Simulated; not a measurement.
Cl₃Yb, quartet, geometry from GFN2-xTB of the parent state (such geometries of metal compounds can be far from the true shape) (another spin typed on purpose, not shown lowest) (core potentials on Yb).

The input:
Input:
```yaml
crystal:
  periodic: [false, false, false]
  atoms:
    - {symbol: Yb, position_ang: [-0.12324216, -0.35809588, -0.23776233]}
    - {symbol: Cl, position_ang: [2.14983358, 0.17598856, -0.22512691]}
    - {symbol: Cl, position_ang: [-0.58401090, -0.39442758, 2.05104770]}
    - {symbol: Cl, position_ang: [-1.05835494, 1.69295148, -0.84689942]}
basis:
  gaussian:
    orbitals: def2-SVP
hamiltonian:
  xc: blyp
magnetization: {spin_polarized: true, initial_magnetization: 3}
```

### Question
What does this run give for the <S^2>, total energy, number of basis functions?

### Answer

<S^2>: 3.752
total energy: -2539.546439 Ha
number of basis functions: 135
